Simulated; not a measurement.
A set of 12 reactions (hydrogen abstraction), with CCSD(T)/CBS values in kJ/mol:

| reaction | ΔE |
| --- | --- |
| `O=CO` + F• → `O=[C]O`• + H–F | -145.4 |
| `O[SiH2][GeH2][OH]` + `[CH3]`• → `O[SiH][GeH2][OH]`• + CH₄ | -81.8 |
| `NBCl` + H• → `N[B]Cl`• + H₂ | 10.7 |
| `SBS` + F• → `S[B]S`• + H–F | -134.4 |
| `C[SiH](O)O` + `[CH3]`• → `[CH2][SiH](O)O`• + CH₄ | -12.2 |
| `[AlH2][O][SiH3]` + `[SiH3]`• → `[AlH][O][SiH3]`• + SiH₄ | -32.8 |
| `N#C[SiH](F)Cl` + F• → `N#C[Si](F)Cl`• + H–F | -171.2 |
| `O[SiH](Cl)Br` + `[OH]`• → `O[Si](Cl)Br`• + H₂O | -113.7 |
| `CN[SiH2]F` + H• → `C[N][SiH2]F`• + H₂ | 24.9 |
| `[SiH]Br` + `[CH3]`• → `[Si]Br`• + CH₄ | -149.4 |
| `O[SiH2][GeH2][OH]` + `[OH]`• → `O[SiH][GeH2][OH]`• + H₂O | -139.1 |
| `[CH3][GaH][SiH3]` + F• → `[CH3][Ga][SiH3]`• + H–F | -242.4 |

Calculated with an electronic-structure code (gas phase, PBE0-D4/def2-TZVP geometries, no zero-point term in ΔE). CCSD(T)/CBS is the MP2 limit (def2-TZVPP, def2-QZVPP) plus CCSD(T) − MP2 in def2-TZVPP, frozen cores. Small cases extrapolate CCSD(T) itself. Functionals use def2-TZVPP. B3LYP here is the variant with VWN-RPA as its local correlation; programs differ in this. No spin–orbit coupling; open shells (•) take unrestricted orbitals. Spin–orbit coupling would lower the free atoms: a little for F. For Br, Ga, Ge outer-core shells are correlated without core-valence functions, so the limit isn't a true one: a few kJ/mol of doubt a bond, and 10 to 20 or more in all where bonds break to atoms. Scalar relativity is left out up to krypton. One conformer a species, not always the lowest.

Problem. Give the mean, mean absolute and largest difference (level minus CCSD(T)/CBS, kJ/mol) for: PBE-D4, r2SCAN-D4, PBE0-D4, B3LYP-D4, B2PLYP, r2SCAN, B3LYP, HF/def2-TZVPP, MP2/def2-TZVPP, SCS-MP2/def2-TZVPP, CCSD/def2-TZVPP, HF/def2-QZVPP, HF/CBS(def2), CCSD/CBS(def2). (Best estimate.)

Solution. The calculation gave: 
| level | mean | mean absolute | largest |
| --- | --- | --- | --- |
| PBE-D4 | -16.1 | 16.1 | -31.9 |
| r2SCAN-D4 | -5.7 | 6.2 | -22.6 |
| PBE0-D4 | -1.4 | 4.0 | -12.0 |
| B3LYP-D4 | -2.3 | 5.3 | -21.6 |
| B2PLYP | 0.2 | 3.4 | 8.1 |
| r2SCAN | -5.8 | 6.3 | -23.0 |
| B3LYP | -2.9 | 5.4 | -24.1 |
| HF/def2-TZVPP | 52.8 | 56.0 | 105.8 |
| MP2/def2-TZVPP | -4.0 | 11.7 | 30.8 |
| SCS-MP2/def2-TZVPP | 5.4 | 6.0 | 14.1 |
| CCSD/def2-TZVPP | 9.3 | 10.5 | 19.9 |
| HF/def2-QZVPP | 52.0 | 55.4 | 104.2 |
| HF/CBS(def2) | 51.9 | 55.3 | 103.9 |
| CCSD/CBS(def2) | 4.3 | 5.2 | 9.6 |

The largest T1 diagnostic in the set is 0.022, for `O=[C]O`• (customary mark 0.045).

CCSD(T)/CBS is a level of theory with its own doubt, and the functionals carry their triple-zeta basis error, so these figures describe this set and don't rank the functionals.

Wall times of runs on species here (2 to 10 atoms): PBE-D4/def2-TZVPP single point (30 runs), 0.1 to 7.5 s each on 2 to 4 threads; B3LYP-D4/def2-TZVPP single point (30 runs), 0.1 to 10 s each on 2 to 4 threads; r2SCAN-D4/def2-TZVPP single point (30 runs), 0.2 to 11 s each on 2 to 4 threads; CCSD(T)/def2-QZVPP single point (13 runs), 0.15 s to 8 min each on 2 to 4 threads, plus one NVIDIA H100 GPU for one of the runs; PBE0-D4/def2-TZVP relaxation (30 runs), 0.15 s to 2.8 min each on 2 to 4 threads, plus one NVIDIA H100 GPU for one of the runs; PBE0-D4/def2-TZVP vibrational analysis (28 runs), 0.15 s to 3.2 min each on 2 to 4 threads. They ran on various AMD EPYC, Arm Neoverse and Intel Xeon processors (where recorded). Some hosts and some GPUs were shared, so the times are rough. The program was a development build.
